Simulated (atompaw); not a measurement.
## Pseudopotential generation for terbium (Tb): PAW (atompaw), LDA (PW92), scalar-relativistic.

The input file (atompaw 4.2.0.5):

```
Tb 65
LDA-PW scalarrelativistic loggrid 2001 logderivrange -2 5 176
6 6 5 4 0 0
6 1 0
5 2 0
4 3 9
0 0 0
c
c
c
c
c
v
c
c
c
c
v
c
c
v
v
3
3.00 2.30 2.75 2.70
y
0.35
n
y
0.35
n
y
0.8
n
y
0.2
n
custom rrkj gramschmidtortho sinc
4 0 vpsmatchnc
3.00
3.00
3.00
3.00
3.00
3.00
1.45
1.45
PWSCFOUT
UPFDX 0.0125d0 UPFXMIN -7.d0 UPFZMESH 65.d0
END
```

Command:

```bash
atompaw < Tb.input > Tb.log
```

Resulting log (summary file):

```
[... start of the log left out ...]
         rc =    3.0122384962349251
        irc =         1517
   rc_shape =    2.3127357099681336
    rc_vloc =    2.7582589520982159
    rc_core =    2.7027576118497079
   Vloc: VPS match (norm-conservation) with l= 4;e=   0.0000E+00
   Projector type: RRKJ pseudization + Gram-Schmidt ortho.
   Sinc^2 compensation charge shape zeroed at   2.3127E+00

 Number of basis functions     8
 No.   n  nodes  l      Energy         Cp coeff         Occ
  1    6    5    0   -0.2831326E+00  0.1000000E+01  0.2000000E+01
  2  999    6    0    0.3500000E+00  0.9693383E-02  0.0000000E+00
  3    6    4    1   -0.8969456E-01  0.1000000E+01  0.0000000E+00
  4  999    5    1    0.3500000E+00  0.7790372E+00  0.0000000E+00
  5    5    2    2   -0.1075233E+00  0.1000000E+01  0.0000000E+00
  6  999    3    2    0.8000000E+00 -0.8885588E+00  0.0000000E+00
  7    4    0    3   -0.2381593E+00  0.1000000E+01  0.9000000E+01
  8  999    1    3    0.2000000E+00  0.8925581E-03  0.0000000E+00

 Eigenvalues of overlap operator (in the basis of projectors):
    1       -2.68057475E+00
    2        8.25672859E-02
    3        9.69213742E-01
    4        5.19010872E+00
    5        9.40323614E+00
    6        3.35222706E+01
    7        5.90530888E+02
    8        6.75985492E+03

The overlap operator has at least one negative eigenvalue!
It might be not positive definite...
Program is stopping.
This probably means that your projectors are too similar
or that your PAW basis is incomplete.
Advice: try to change your input parameters (f.i. : reference energies).
```

The run stopped because the overlap operator built from these waves and projectors is not positive definite.

The run took about 1.7 min on one core of a shared server CPU.
